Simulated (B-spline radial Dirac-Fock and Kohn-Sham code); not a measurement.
**Characteristic X-ray lines: Ac¹⁷⁺**

System: the Ac¹⁷⁺ ion, [Xe] 4f14 5d4.

The run's input, task.json:

```json
{"items": [{
  "Z": 89,
  "q": 17,
  "cfg": [[1, 0, 2], [2, 0, 2], [2, 1, 6], [3, 0, 2], [3, 1, 6], [3, 2, 10], [4, 0, 2], [4, 1, 6], [4, 2, 10], [4, 3, 14], [5, 0, 2], [5, 1, 6], [5, 2, 4]],
  "A": 227,
  "rrms": 5.6697,
  "do": ["binding"]
}]}
```

Command: `python xray_run.py task.json out`

Level of theory: relaxed Dirac-Fock hole states (ΔSCF) with Breit and QED corrections and a finite nucleus; a radial finite-basis atomic code. A line energy is the difference of two single-hole energies; the list is a selection of electric-dipole transitions between resolved j subshells. No correlation.

```tsv
line	energy (eV)	wavelength (Å)
K-N3	105839.0	0.11714
K-N2	105646.7	0.11736
K-M3	102838.0	0.12056
K-M2	102097.1	0.12144
K-L3	90883.7	0.13642
K-L2	87671.4	0.14142
L1-O3	19724.3	0.62859
L1-N3	18937.2	0.65471
L1-N2	18744.9	0.66143
L2-N4	18417.4	0.67319
L2-N1	17820.4	0.69574
L1-M3	15936.2	0.77800
L2-M4	15716.6	0.78887
L3-O1	15629.6	0.79326
L3-N5	15240.8	0.81350
L3-N4	15205.0	0.81542
L1-M2	15195.3	0.81594
L3-N1	14608.1	0.84874
L2-M1	14079.6	0.88059
L3-M5	12654.9	0.97973
L3-M4	12504.2	0.99154
L3-M1	10867.2	1.1409
M3-N5	3286.5	3.7726
M4-N6	3064.6	4.0457
M5-N7	2922.6	4.2423
M5-N6	2913.9	4.2550
M5-N3	2300.4	5.3897
M4-N2	2258.8	5.4889
```

Values without a named source are computed, but for edge energies of neutral atoms, which are taken from tables.
